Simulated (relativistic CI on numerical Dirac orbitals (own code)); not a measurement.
**Calculated levels, Ra⁵⁶⁺**

These numbers are calculated, not measured: Dirac-Coulomb-Breit CI, KLI orbitals optimised for each configuration, model QED (radiative potential, 1s self-energy scaled to tabulated hydrogen-like ionisation energies), unscaled Slater integrals (own radial code, finite nucleus).

Configurations in the expansion (outside the closed core [Ar] 3d10): 4s2 4p2, 4s 4p3, 4s2 4p 4d, 4p4, 4s2 4d2, 4s2 4p 4f, 4s 4p2 4d, 4s2 4f2, 4s 4p2 4f, 4p2 4d2, 4s2 4d 4f, 4p3 4d, 4s 4p 4d2, 4p2 4f2, 4p3 4f, 4s 4p 4d 4f. Levels of other configurations are missing.

```tsv
No.	Configuration	Term	J	E (eV)	%	Lifetime (s)	jj configuration (%)
41	4s 4p2 4d	3F	2	830.060	64	4.74e-13	4s 4p1/2 4p3/2 4d3/2 (92)
42	4s 4p2 4d	3D	3	834.619	31	2.47e-13	4s 4p1/2 4p3/2 4d3/2 (92)
43	4s 4p2 4d	3P	1	835.635	21	2.53e-13	4s 4p1/2 4p3/2 4d3/2 (97)
44	4s 4p2 4d	3D	2	836.771	30	2.05e-13	4s 4p1/2 4p3/2 4d3/2 (93)
45	4s 4p2 4d	3D	1	838.792	38	2.80e-13	4s 4p1/2 4p3/2 4d3/2 (97)
46	4s 4p2 4d	3G	3	839.833	42	3.00e-13	4s 4p1/2 4p3/2 4d3/2 (96)
47	4s 4p2 4d	5D	4	853.193	47	7.33e-11	4s 4p1/2 4p3/2 4d5/2 (99)
48	4s 4p2 4d	3D	1	855.047	46	1.50e-13	4s 4p1/2 4p3/2 4d3/2 (90)
49	4s 4p2 4d	3P	0	859.605	74	1.65e-13	4s 4p1/2 4p3/2 4d3/2 (83)
50	4s 4p2 4d	3F	2	860.220	34	1.38e-13	4s 4p1/2 4p3/2 4d3/2 (88)
51	4s 4p2 4f	3F°	2	864.653	43	1.41e-12	4s 4p1/2^2 4f5/2 (99)
52	4s 4p2 4f	3F°	3	865.855	29	1.93e-12	4s 4p1/2^2 4f5/2 (96)
53	4s 4p2 4d	3G	5	867.073	60	3.81e-11	4s 4p1/2 4p3/2 4d5/2 (98)
54	4s 4p2 4d	3P	2	868.157	37	1.17e-12	4s 4p1/2 4p3/2 4d5/2 (97)
55	4s 4p3	3P°	2	871.560	50	4.04e-13	4s 4p3/2^3 (97)
56	4s 4p2 4d	3F	3	875.818	42	1.06e-12	4s 4p1/2 4p3/2 4d5/2 (95)
57	4s 4p2 4f	3F°	4	881.522	37	2.88e-12	4s 4p1/2^2 4f7/2 (98)
58	4s 4p2 4d	3D	3	881.955	60	7.56e-13	4s 4p1/2 4p3/2 4d5/2 (95)
59	4s 4p2 4d	3P	1	882.206	39	8.60e-13	4s 4p1/2 4p3/2 4d5/2 (88)
60	4s 4p2 4d	1G	4	884.580	42	1.40e-12	4s 4p1/2 4p3/2 4d5/2 (93)
61	4s 4p2 4d	1D	2	885.243	34	9.19e-13	4s 4p1/2 4p3/2 4d5/2 (91)
62	4s 4p2 4f	3G°	3	886.014	26	2.57e-12	4s 4p1/2^2 4f7/2 (96)
63	4s 4p2 4d	3D	3	891.494	42	3.49e-13	4s 4p1/2 4p3/2 4d5/2 (96)
64	4s 4p3	1P°	1	892.261	37	1.85e-13	4s 4p3/2^3 (98)
65	4s 4p2 4d	3F	4	893.367	54	4.91e-13	4s 4p1/2 4p3/2 4d5/2 (93)
66	4s 4p2 4d	3D	1	894.379	40	6.61e-13	4s 4p1/2 4p3/2 4d5/2 (95)
67	4s 4p2 4d	3S	1	902.509	29	5.55e-13	4s 4p1/2 4p3/2 4d5/2 (96)
68	4s 4p2 4d	3P	0	903.460	48	6.20e-13	4s 4p1/2 4p3/2 4d5/2 (90)
69	4s 4p2 4d	3D	2	904.130	44	3.93e-13	4s 4p1/2 4p3/2 4d5/2 (94)
70	4s 4p2 4d	1F	3	906.148	43	3.42e-13	4s 4p1/2 4p3/2 4d5/2 (93)
```

Energies count from the lowest computed level; ° marks odd parity; lifetimes are radiative, by E1, M1, E2, M2 decay to levels of this space only. Filled j subshells are mostly left out of the jj labels.

The mean weight of the leading LS term, summed over parents, in these 30 levels is 42 %, and that of the leading jj configuration (from the same eigenvectors) 94 %, so jj coupling describes them better and the LS labels are nominal.

At this charge energies of transitions that change n are usually good to better than 1 %, and those within a shell (Δn = 0) to a few per cent.

LS names give the leading component of a level, which can be under half, so a name can repeat, a term be missing and a line seem to break the LS rules.

Time and hardware: the calculation behind this took 0.7 s of wall time on one thread (processor not recorded).
